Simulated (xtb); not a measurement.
Someone meant to run xtb 6.7.1 with GFN2-xTB with ALPB(water) on ClRb, charge +1, doublet, geometry from GFN2-xTB (such geometries of metal compounds can be far from the true shape) (a state made from the parent by changing its charge; the spin is typed, not shown lowest).

xtb was given this input:
```
$ xtb mol.xyz --gfn 2 --chrg 1 --uhf 1 --alpb water --json

# file mol.xyz
3

Rb   -0.00000000   -0.00000000   -1.02590000
Rb   -0.00000000   -0.00000000   -1.02590000
Cl    0.00000000    0.00000000    2.23284117
```

What the program printed (banner, timings and long lists left out):

```
   ID    Z sym.   atoms
    1   37 Rb     1, 2
    2   17 Cl     3

           -------------------------------------------------
          |                Calculation Setup                |
           -------------------------------------------------

########################################################################
[ERROR] Program stopped due to fatal error
-3- Some atoms in the start geometry are *very* close
-2- XTB REFUSES TO CONTINUE WITH THIS CALCULATION!
-1- Found *very* short distance of  0.000E+00 for Rb1-Rb2
########################################################################
```

Problem. What went wrong, and how is it mended?

Solution. The line of atom 1 was pasted twice. The program stops before any SCF cycle: `-1- Found *very* short distance of  0.000E+00 for Rb1-Rb2`. Mend: delete the second copy.
```diff
 # file mol.xyz
-3
+2
-Rb   -0.00000000   -0.00000000   -1.02590000
```
The mended run converges to -4.40209 Eh.
